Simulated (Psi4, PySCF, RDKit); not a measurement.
Relaxed torsion scan: SMILES c1(-c2ccccn2)ccccc1, singlet. Scanned: dihedral C3–C4–C5–N10; all other coordinates were relaxed at GFN2-xTB. Points at φ and −φ are mirror images. Heavy atoms are numbered in the order of the SMILES c1ccc(-c2ccccn2)cc1, hydrogens after them in the order of the atoms that carry them; the mirror image has the same energies with the sign of each dihedral reversed.

Levels of theory: RHF/STO-3G = restricted Hartree-Fock/STO-3G // GFN2-xTB in PySCF; RKS-B3LYP/6-31G* = PySCF 2.14.0 with restricted B3LYP/6-31G*, spherical d, density fitting // GFN2-xTB; MMFF94 // GFN2-xTB (RDKit); PBE-D3(BJ)/def2-SVP // GFN2-xTB (Psi4).

Energies relative to the lowest point of each profile, in kcal/mol; the last columns give the difference from PBE-D3(BJ):

```json
[
 {"φ / °": "-150", "RHF/STO-3G": "0.0", "RKS-B3LYP/6-31G*": "0.0", "MMFF94": "0.0", "PBE-D3(BJ)/def2-SVP": "0.6", "RHF/STO-3G − PBE-D3(BJ)/def2-SVP": "-0.6", "RKS-B3LYP/6-31G* − PBE-D3(BJ)/def2-SVP": "-0.5", "MMFF94 − PBE-D3(BJ)/def2-SVP": "-0.6"},
 {"φ / °": "-120", "RHF/STO-3G": "2.0", "RKS-B3LYP/6-31G*": "2.5", "MMFF94": "0.6", "PBE-D3(BJ)/def2-SVP": "3.5", "RHF/STO-3G − PBE-D3(BJ)/def2-SVP": "-1.5", "RKS-B3LYP/6-31G* − PBE-D3(BJ)/def2-SVP": "-1.0", "MMFF94 − PBE-D3(BJ)/def2-SVP": "-2.9"},
 {"φ / °": "-90", "RHF/STO-3G": "3.7", "RKS-B3LYP/6-31G*": "4.7", "MMFF94": "1.7", "PBE-D3(BJ)/def2-SVP": "5.9", "RHF/STO-3G − PBE-D3(BJ)/def2-SVP": "-2.2", "RKS-B3LYP/6-31G* − PBE-D3(BJ)/def2-SVP": "-1.3", "MMFF94 − PBE-D3(BJ)/def2-SVP": "-4.3"},
 {"φ / °": "-60", "RHF/STO-3G": "2.0", "RKS-B3LYP/6-31G*": "2.5", "MMFF94": "0.7", "PBE-D3(BJ)/def2-SVP": "3.6", "RHF/STO-3G − PBE-D3(BJ)/def2-SVP": "-1.5", "RKS-B3LYP/6-31G* − PBE-D3(BJ)/def2-SVP": "-1.0", "MMFF94 − PBE-D3(BJ)/def2-SVP": "-2.9"},
 {"φ / °": "-30", "RHF/STO-3G": "0.0", "RKS-B3LYP/6-31G*": "0.1", "MMFF94": "0.0", "PBE-D3(BJ)/def2-SVP": "0.6", "RHF/STO-3G − PBE-D3(BJ)/def2-SVP": "-0.6", "RKS-B3LYP/6-31G* − PBE-D3(BJ)/def2-SVP": "-0.5", "MMFF94 − PBE-D3(BJ)/def2-SVP": "-0.6"},
 {"φ / °": "0", "RHF/STO-3G": "0.1", "RKS-B3LYP/6-31G*": "0.0", "MMFF94": "1.0", "PBE-D3(BJ)/def2-SVP": "0.0", "RHF/STO-3G − PBE-D3(BJ)/def2-SVP": "0.1", "RKS-B3LYP/6-31G* − PBE-D3(BJ)/def2-SVP": "0.0", "MMFF94 − PBE-D3(BJ)/def2-SVP": "1.0"},
 {"φ / °": "30", "RHF/STO-3G": "0.0", "RKS-B3LYP/6-31G*": "0.1", "MMFF94": "0.0", "PBE-D3(BJ)/def2-SVP": "0.6", "RHF/STO-3G − PBE-D3(BJ)/def2-SVP": "-0.6", "RKS-B3LYP/6-31G* − PBE-D3(BJ)/def2-SVP": "-0.5", "MMFF94 − PBE-D3(BJ)/def2-SVP": "-0.6"},
 {"φ / °": "60", "RHF/STO-3G": "2.0", "RKS-B3LYP/6-31G*": "2.5", "MMFF94": "0.7", "PBE-D3(BJ)/def2-SVP": "3.6", "RHF/STO-3G − PBE-D3(BJ)/def2-SVP": "-1.5", "RKS-B3LYP/6-31G* − PBE-D3(BJ)/def2-SVP": "-1.0", "MMFF94 − PBE-D3(BJ)/def2-SVP": "-2.9"},
 {"φ / °": "90", "RHF/STO-3G": "3.7", "RKS-B3LYP/6-31G*": "4.7", "MMFF94": "1.7", "PBE-D3(BJ)/def2-SVP": "5.9", "RHF/STO-3G − PBE-D3(BJ)/def2-SVP": "-2.2", "RKS-B3LYP/6-31G* − PBE-D3(BJ)/def2-SVP": "-1.3", "MMFF94 − PBE-D3(BJ)/def2-SVP": "-4.3"},
 {"φ / °": "120", "RHF/STO-3G": "2.0", "RKS-B3LYP/6-31G*": "2.5", "MMFF94": "0.6", "PBE-D3(BJ)/def2-SVP": "3.5", "RHF/STO-3G − PBE-D3(BJ)/def2-SVP": "-1.5", "RKS-B3LYP/6-31G* − PBE-D3(BJ)/def2-SVP": "-1.0", "MMFF94 − PBE-D3(BJ)/def2-SVP": "-2.9"},
 {"φ / °": "150", "RHF/STO-3G": "0.0", "RKS-B3LYP/6-31G*": "0.0", "MMFF94": "0.0", "PBE-D3(BJ)/def2-SVP": "0.6", "RHF/STO-3G − PBE-D3(BJ)/def2-SVP": "-0.6", "RKS-B3LYP/6-31G* − PBE-D3(BJ)/def2-SVP": "-0.5", "MMFF94 − PBE-D3(BJ)/def2-SVP": "-0.6"},
 {"φ / °": "180", "RHF/STO-3G": "0.1", "RKS-B3LYP/6-31G*": "0.0", "MMFF94": "1.0", "PBE-D3(BJ)/def2-SVP": "0.0", "RHF/STO-3G − PBE-D3(BJ)/def2-SVP": "0.1", "RKS-B3LYP/6-31G* − PBE-D3(BJ)/def2-SVP": "0.0", "MMFF94 − PBE-D3(BJ)/def2-SVP": "1.0"}
]
```

RHF/STO-3G is furthest from PBE-D3(BJ)/def2-SVP at -90 (-2.2 kcal/mol, below); its mean absolute difference over the points is 1.1 kcal/mol.

RKS-B3LYP/6-31G* is furthest from PBE-D3(BJ)/def2-SVP at -90 (-1.3 kcal/mol, below); its mean absolute difference over the points is 0.7 kcal/mol.

MMFF94 is furthest from PBE-D3(BJ)/def2-SVP at -90 (-4.3 kcal/mol, below); its mean absolute difference over the points is 2.0 kcal/mol.
